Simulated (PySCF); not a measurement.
Here is a job for PySCF.
```python
from pyscf import gto, scf, solvent

mol = gto.Mole()
mol.atom = '''
    Si    0.01731405    0.01588450    1.20721761
    Br    0.95367080   -1.44993136   -0.23613453
    Br   -0.96059642    1.44357756   -0.24675252
'''
mol.basis = 'cc-pvdz'
mol.verbose = 4
mol.build()

mf = scf.RHF(mol)
mf = mf.PCM()
mf.with_solvent.method = 'IEF-PCM'
mf.with_solvent.eps = 19.264
mf.with_solvent.lebedev_order = 11
mf.kernel()
mf.analyze()
```

**Question.** What is the computed nuclear repulsion energy (HF/cc-pVDZ, IEF-PCM(2-propanol) in PySCF)?

**Answer.** 416.2869 Eh

**Question.** Give the number of basis functions at the level HF/cc-pVDZ, IEF-PCM(2-propanol).

**Answer.** 72
